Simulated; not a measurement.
One change: `NC(N)(N)[SiH3]` becomes `NC(N)(O)[SiH3]`.

PBE0-D4/def2-TZVP geometries, multiplicity 1. Each molecule was computed in one conformer, which needn't be the lowest.

```json
{"property": "size of the dipole moment (B3LYP/def2-TZVPP) / D", "`NC(N)(N)[SiH3]`": "1.27"}
{"property": "HOMO energy (PBE/def2-TZVPP) / eV", "`NC(N)(N)[SiH3]`": "-5.16"}
{"property": "size of the dipole moment (ωB97M-V/def2-TZVPP) / D", "`NC(N)(N)[SiH3]`": "1.34"}
{"property": "HOMO–LUMO gap (ωB97M-V/def2-TZVPP) / eV", "`NC(N)(N)[SiH3]`": "10.54"}
{"property": "LUMO energy (PBE0/def2-TZVPP) / eV", "`NC(N)(N)[SiH3]`": "0.29"}
{"property": "HOMO–LUMO gap (PBE0/def2-TZVPP) / eV", "`NC(N)(N)[SiH3]`": "6.73"}
```

**Question.** Give the same properties after the change, and the shifts. (Best estimate.)

**Answer.** Computed: 
```csv
property,`NC(N)(O)[SiH3]`,shift
size of the dipole moment (B3LYP/def2-TZVPP) / D,1.26,-0.01
HOMO energy (PBE/def2-TZVPP) / eV,-5.48,-0.32
size of the dipole moment (ωB97M-V/def2-TZVPP) / D,1.34,0.00
HOMO–LUMO gap (ωB97M-V/def2-TZVPP) / eV,10.87,0.33
LUMO energy (PBE0/def2-TZVPP) / eV,0.26,-0.03
HOMO–LUMO gap (PBE0/def2-TZVPP) / eV,7.05,0.32
```

Dipoles are sizes alone; their direction can turn.

B3LYP here is the variant with VWN-RPA as its local correlation; programs differ in this.

Positive LUMOs are unbound, so they and the gaps depend on the basis.

Wall-clock times of runs on species here (13 to 14 atoms): PBE0-D4/def2-TZVPP single point (2 runs), 3.5 to 5.5 s each; wB97M-V/def2-TZVPP single point (2 runs), 13 to 14 s each; PBE0-D4/def2-TZVP relaxation (2 runs), 32 to 60 s each. They ran on 4 threads of Arm Neoverse V1 or Intel Xeon Platinum 8259CL. The hosts were shared, and the program was a development build.
